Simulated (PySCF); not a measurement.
PySCF input (HF/def2-TZVPD):

```python
from pyscf import gto, scf, dft

mol = gto.M(
    atom='''
    F    -1.90484661   -1.05629693    0.00370976
    C    -1.21809705    0.00093282   -0.01148083
    F    -1.90281836    1.05921285   -0.03959781
    I     0.78448240   -0.00060076    0.00739391
    ''',
    basis='def2-tzvpd',
    ecp='def2-tzvp',
    charge=1,
    spin=0,
    verbose=4,
)

mf = scf.RHF(mol).density_fit(auxbasis='def2-universal-jkfit')
mf.conv_tol = 1e-9
mf.max_cycle = 100
mf.max_memory = 1500
mf.kernel()
if not mf.converged:
    mf = mf.newton()
    mf.kernel(mf.make_rdm1())
mf.analyze()
```

Output:

```
ECP def2-tzvp not found for  C
ECP def2-tzvp not found for  F
PySCF version 2.14.0

[INPUT] verbose = 4
[INPUT] num. atoms = 4
[INPUT] num. electrons = 48
[INPUT] charge = 1
[INPUT] spin (= nelec alpha-beta = 2S) = 0
[INPUT] symmetry False subgroup None
[INPUT] Mole.unit = angstrom
[INPUT] Symbol           X                Y                Z      unit          X                Y                Z       unit  Magmom
[INPUT]  1 F     -1.904846610000  -1.056296930000   0.003709760000 AA   -3.599638402206  -1.996111903919   0.007010430388 Bohr   0.0
[INPUT]  2 C     -1.218097050000   0.000932820000  -0.011480830000 AA   -2.301869817641   0.001762774324  -0.021695624383 Bohr   0.0
[INPUT]  3 F     -1.902818360000   1.059212850000  -0.039597810000 AA   -3.595805565194   2.001622194120  -0.074829016033 Bohr   0.0
[INPUT]  4 I      0.784482400000  -0.000600760000   0.007393910000 AA    1.482456885541  -0.001135271867   0.013972464890 Bohr   0.0

nuclear repulsion = 187.645272890476
number of shells = 60
number of NR pGTOs = 266
number of NR cGTOs = 176
basis = def2-tzvpd
ecp = def2-tzvp

******** <class 'pyscf.df.df_jk.DFRHF'> ********
method = DFRHF
initial guess = minao
damping factor = 0
level_shift factor = 0
DIIS = <class 'pyscf.scf.diis.CDIIS'>
diis_start_cycle = 1
diis_space = 8
diis_damp = 0
SCF conv_tol = 1e-09
SCF conv_tol_grad = None
SCF max_cycles = 100
direct_scf = False
Set gradient conv threshold to 3.16228e-05
Initial guess from minao.
******** <class 'pyscf.df.df.DF'> ********
auxbasis = def2-universal-jkfit
init E= -491.1132952273
  HOMO = -0.896981383744624  LUMO = -0.536607326675114  gap/eV = 9.80628
cycle= 1 E= -531.876773057274  delta_E= -40.8  |g|=  2.9  |ddm|= 21.3
  HOMO = -0.412164585164664  LUMO = -0.339730723594322  gap/eV = 1.97103
cycle= 2 E= -531.877256261606  delta_E= -0.000483  |g|= 2.44  |ddm|=  6.1
  HOMO = -0.572483643032228  LUMO = -0.19339950089574  gap/eV = 10.31540
cycle= 3 E= -533.051951224518  delta_E= -1.17  |g|= 0.639  |ddm|= 2.49
  HOMO = -0.641565752361316  LUMO = -0.265719110478749  gap/eV = 10.22731
cycle= 4 E= -533.143751714104  delta_E= -0.0918  |g|= 0.159  |ddm|= 0.525
  HOMO = -0.639955244077054  LUMO = -0.220153356305556  gap/eV = 11.42339
cycle= 5 E= -533.1503488124  delta_E= -0.0066  |g|= 0.054  |ddm|= 0.165
  HOMO = -0.642550947232178  LUMO = -0.208252950694117  gap/eV = 11.81785
cycle= 6 E= -533.151998720115  delta_E= -0.00165  |g|= 0.0235  |ddm|= 0.0766
  HOMO = -0.642290023362709  LUMO = -0.206190591882091  gap/eV = 11.86687
cycle= 7 E= -533.152667463014  delta_E= -0.000669  |g|= 0.0105  |ddm|= 0.0622
  HOMO = -0.641616663907727  LUMO = -0.20587207923348  gap/eV = 11.85721
cycle= 8 E= -533.152799833233  delta_E= -0.000132  |g|= 0.00466  |ddm|= 0.0316
  HOMO = -0.641055168239699  LUMO = -0.205341887604813  gap/eV = 11.85636
cycle= 9 E= -533.152820867058  delta_E= -2.1e-05  |g|= 0.00119  |ddm|= 0.0148
[...]
cycle= 13 E= -533.152822361854  delta_E= -1.41e-10  |g|= 5.63e-06  |ddm|= 4.1e-05
  HOMO = -0.641041278735182  LUMO = -0.205250706874786  gap/eV = 11.85847
Extra cycle  E= -533.152822361862  delta_E= -8.3e-12  |g|= 3.47e-06  |ddm|= 8.02e-06
converged SCF energy = -533.152822361862
**** SCF Summaries ****
Total Energy =                        -533.152822361862377
Nuclear Repulsion Energy =             187.645272890476008
One-electron Energy =                -1206.861281081956349
Two-electron Energy =                  486.063185829617964
Two-electron Coulomb Energy =          532.291343027506286
DFT Exchange-Correlation Energy =      -46.228157197888322
HOMO-LUMO gap [eV] =                    11.858465474769780
**** MO energy ****
MO #1   energy= -26.6568048244107  occ= 2
MO #2   energy= -26.6567755482881  occ= 2
MO #3   energy= -11.8107755769522  occ= 2
MO #4   energy= -8.025076968582    occ= 2
MO #5   energy= -5.88186809462694  occ= 2
MO #6   energy= -5.86984289537337  occ= 2
MO #7   energy= -5.86694742985022  occ= 2
MO #8   energy= -2.57992162099025  occ= 2
MO #9   energy= -2.57356491684978  occ= 2
MO #10  energy= -2.57046889072408  occ= 2
MO #11  energy= -2.55709621002814  occ= 2
MO #12  energy= -2.55695778293127  occ= 2
MO #13  energy= -2.03507495583884  occ= 2
MO #14  energy= -1.96042067477755  occ= 2
MO #15  energy= -1.28689055427806  occ= 2
MO #16  energy= -1.18615375762329  occ= 2
MO #17  energy= -1.11896461587117  occ= 2
MO #18  energy= -1.06307815201869  occ= 2
MO #19  energy= -1.04910822963321  occ= 2
MO #20  energy= -0.970586183652572 occ= 2
MO #21  energy= -0.967358509235088 occ= 2
MO #22  energy= -0.832206165186257 occ= 2
MO #23  energy= -0.650471225567194 occ= 2
MO #24  energy= -0.641041278735182 occ= 2
MO #25  energy= -0.205250706874786 occ= 0
MO #26  energy= -0.155390564183154 occ= 0
MO #27  energy= -0.0948479507149678 occ= 0
MO #28  energy= -0.0680053953648458 occ= 0
MO #29  energy= -0.0669622608390177 occ= 0
MO #30  energy= -0.0640286911626427 occ= 0
MO #31  energy= -0.0338238634119725 occ= 0
MO #32  energy= -0.019509791960142 occ= 0
MO #33  energy= -0.0155373515548465 occ= 0
MO #34  energy= -0.0108667515524253 occ= 0
MO #35  energy= -0.0077057226892628 occ= 0
MO #36  energy= 0.0285470761819117 occ= 0
MO #37  energy= 0.030119666180888  occ= 0
MO #38  energy= 0.043875835554638  occ= 0
MO #39  energy= 0.0528491379864857 occ= 0
MO #40  energy= 0.055903107340431  occ= 0
MO #41  energy= 0.0717380370874838 occ= 0
MO #42  energy= 0.0775809261544523 occ= 0
MO #43  energy= 0.123937416846001  occ= 0
MO #44  energy= 0.147201002832115  occ= 0
MO #45  energy= 0.152025948849892  occ= 0
MO #46  energy= 0.184513745790661  occ= 0
MO #47  energy= 0.184727167310865  occ= 0
MO #48  energy= 0.194748502678539  occ= 0
MO #49  energy= 0.202687303681422  occ= 0
MO #50  energy= 0.236905353571824  occ= 0
MO #51  energy= 0.255600418485613  occ= 0
MO #52  energy= 0.259057028300833  occ= 0
MO #53  energy= 0.27104300183519   occ= 0
MO #54  energy= 0.283470836510504  occ= 0
MO #55  energy= 0.304948346235557  occ= 0
MO #56  energy= 0.306630526250336  occ= 0
MO #57  energy= 0.312447362726435  occ= 0
MO #58  energy= 0.331378594472783  occ= 0
MO #59  energy= 0.337354675690175  occ= 0
MO #60  energy= 0.347666405474948  occ= 0
MO #61  energy= 0.368049474991137  occ= 0
MO #62  energy= 0.424678844961683  occ= 0
MO #63  energy= 0.453375771630586  occ= 0
MO #64  energy= 0.513208979716787  occ= 0
MO #65  energy= 0.525929060374233  occ= 0
MO #66  energy= 0.562936215402316  occ= 0
MO #67  energy= 0.565745091212447  occ= 0
MO #68  energy= 0.61451247854865   occ= 0
MO #69  energy= 0.615906500464194  occ= 0
MO #70  energy= 0.632541886760837  occ= 0
MO #71  energy= 0.689147725271479  occ= 0
MO #72  energy= 0.717141149381665  occ= 0
MO #73  energy= 0.737637448084543  occ= 0
MO #74  energy= 0.740309237736781  occ= 0
MO #75  energy= 0.80989436467843   occ= 0
MO #76  energy= 0.835409960620576  occ= 0
MO #77  energy= 0.844815025799666  occ= 0
MO #78  energy= 0.847154453731672  occ= 0
MO #79  energy= 0.863668068010026  occ= 0
MO #80  energy= 0.87459226128672   occ= 0
MO #81  energy= 0.877634187349024  occ= 0
MO #82  energy= 0.907627712852465  occ= 0
MO #83  energy= 0.929296668210148  occ= 0
MO #84  energy= 0.98290988839355   occ= 0
MO #85  energy= 1.01156975699479   occ= 0
MO #86  energy= 1.047136512337     occ= 0
MO #87  energy= 1.07426570073396   occ= 0
MO #88  energy= 1.12058714139818   occ= 0
MO #89  energy= 1.14029905537266   occ= 0
MO #90  energy= 1.16893422276162   occ= 0
MO #91  energy= 1.17065004906609   occ= 0
MO #92  energy= 1.21054230263281   occ= 0
MO #93  energy= 1.26909389024635   occ= 0
MO #94  energy= 1.28508881275597   occ= 0
MO #95  energy= 1.29123102352004   occ= 0
MO #96  energy= 1.5119527346319    occ= 0
MO #97  energy= 1.52102522060768   occ= 0
MO #98  energy= 1.53350800684761   occ= 0
MO #99  energy= 1.53388691645522   occ= 0
MO #100 energy= 1.53413333289907   occ= 0
MO #101 energy= 1.5584259091567    occ= 0
MO #102 energy= 1.65723048894518   occ= 0
MO #103 energy= 1.69290968681559   occ= 0
MO #104 energy= 1.97860576524756   occ= 0
MO #105 energy= 2.12819775511226   occ= 0
MO #106 energy= 2.14553189460608   occ= 0
MO #107 energy= 2.1789193657274    occ= 0
```
